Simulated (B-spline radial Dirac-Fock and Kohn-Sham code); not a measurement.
# 2p3/2 emission of Rf⁴⁺

System: the Rf⁴⁺ ion, [Rn] 5f14 (predicted ground configuration).

The computed values come from an atomic code on a B-spline grid: a relativistic independent-particle model: LDA orbitals of the hole state, radiative multipoles to third order, Auger rates from the Coulomb interaction with a continuum orbital, Dirac-Fock energies.

```csv
line,multipole,energy (eV),width (meV),share (%)
Lℓ (L3-M1),E1,14679.5,341,5.39
L3-M2,E2,15140.4,4.60,0.0727
L3-M3,E2,16840.5,4.32,0.0682
Lα2 (L3-M4),E1,17543.1,470,7.43
Lα1 (L3-M5),E1,17855.8,4120,65.1
Lβ6 (L3-N1),E1,20602.3,88.6,1.40
Lβ15 (L3-N4),E1,21629.4,98.8,1.56
Lβ2 (L3-N5),E1,21711.4,923,14.6
L3-N6,E2,22156.4,1.99,0.0315
L3-N7,E2,22179.0,10.8,0.171
Lβ7 (L3-O1),E1,22325.4,25.0,0.395
L3-O4,E1,22679.6,21.9,0.347
Lβ5 (L3-O5),E1,22698.0,205,3.24
L3-P1,E1,22790.9,5.28,0.0834
L3-O7,E2,22856.7,1.78,0.0281
```

The listed lines hold 99.9 % of the radiative rate. The radiative width is 6.33 eV in the length form and 6.42 eV in the velocity form; the two differ because the transition energies are not eigenvalue differences of the potential that gave the orbitals.
